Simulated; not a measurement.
`BOC(O)O` + `[SiH3][GaH][SH]` → `B[S][GaH][SiH3]` + `OC(O)O`  (ligand exchange at a B–O bond)

Isolated molecules relaxed with PBE0-D4/def2-TZVP; ΔE leaves out vibrations. CBS: MP2 limit from def2 TZ/QZ plus the TZ coupled-cluster correction, frozen cores. For Ga outer-core shells are correlated without core-valence functions, which leaves a few kJ/mol of doubt a bond. Scalar relativity is left out up to krypton. One conformer a species, not always the lowest.

```csv
species,SCS-MP2/def2-QZVPP energy (Eh)
`BOC(O)O`,-291.27747
`[SiH3][GaH][SH]`,-2613.51572
`B[S][GaH][SiH3]`,-2638.90432
`OC(O)O`,-265.86762
```

Task: Work out ΔE.

Result: ΔE = (-2638.90432) + (-265.86762) − (-291.27747) − (-2613.51572) = 0.02125 Eh = +55.8 kJ/mol. CCSD(T)/CBS gives +54.1 kJ/mol.

Largest T1 diagnostic among the species: 0.014.

The D4 term adds −4.4 kJ/mol with B3LYP and −2.2 kJ/mol with PBE0; it sums over pairs of atoms, weighted by their polarisabilities, and B3LYP, whose exchange is more repulsive, gets the larger term. In def2-TZVPP, CCSD(T) changes the Hartree–Fock value by −12.1 kJ/mol (the triples alone add −2.0 kJ/mol) and MP2 changes it by −15.8 kJ/mol.

B3LYP here is the variant with VWN-RPA as its local correlation; programs differ in this.

Wall times of runs on species here (8 to 10 atoms): PBE0-D4/def2-TZVPP single point (4 runs), 1.2 to 6 s each on 2 to 4 threads; PBE0-D4/def2-TZVP vibrational analysis (3 runs), 61 s to 2.4 min each on 2 threads, plus one NVIDIA H100 GPU for one of the runs. They ran on various AMD EPYC, Arm Neoverse and Intel Xeon processors. The hosts and some GPUs were shared, and the program was a development build.
